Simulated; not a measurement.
PBE exchange is replaced step by step with exact exchange (0 % is PBE, 25 % PBE0; no dispersion term), basis def2-SVP. System: HfCp2MeH (C11H14Hf). The state is a singlet with charge 0. Geometry: PBE-D4/def2-SVP.

Geometry of the singlet:

```xyz
26

Hf   -0.302    0.242   -0.018
C     1.355    1.788   -1.147
C     0.355    1.513   -2.123
C     0.434    0.125   -2.455
C     1.485   -0.453   -1.689
C     2.044    0.569   -0.864
H     1.561    2.763   -0.690
H    -0.353    2.233   -2.547
H    -0.214   -0.401   -3.166
H     1.805   -1.501   -1.722
H     2.876    0.448   -0.159
C    -1.732   -1.043    1.677
C    -0.372   -1.245    2.044
C     0.263   -1.971    0.992
C    -0.720   -2.232   -0.016
C    -1.952   -1.658    0.410
H    -2.479   -0.484    2.256
H     0.107   -0.887    2.963
H     1.308   -2.305    0.981
H    -0.559   -2.788   -0.948
H    -2.901   -1.681   -0.138
C    -0.052    1.822    1.577
H    -0.795    1.717    2.397
H    -0.201    2.826    1.118
H     0.956    1.839    2.050
H    -1.917    0.765   -0.783
```

In the def2 sets Hf takes a core potential; there is no spin–orbit coupling.

```tsv
exact exchange (%)	HOMO (eV)	LUMO (eV)	gap (eV)
0	-5.66	-2.03	3.63
5	-5.91	-1.86	4.05
10	-6.16	-1.69	4.47
15	-6.41	-1.51	4.90
25	-6.91	-1.16	5.75
35	-7.41	-0.82	6.59
50	-8.06	-0.30	7.76
```

Cost: 7 timed runs behind this (inputs of 26 atoms) took 2.4 to 3.8 s of wall time each (median 2.7 s), on one NVIDIA H100 GPU, with 2 threads of AMD EPYC 7R13. Among them: PBE-D4/def2-SVP single point, 3 s. The hosts and some GPUs were shared with other jobs. The program was a development build.
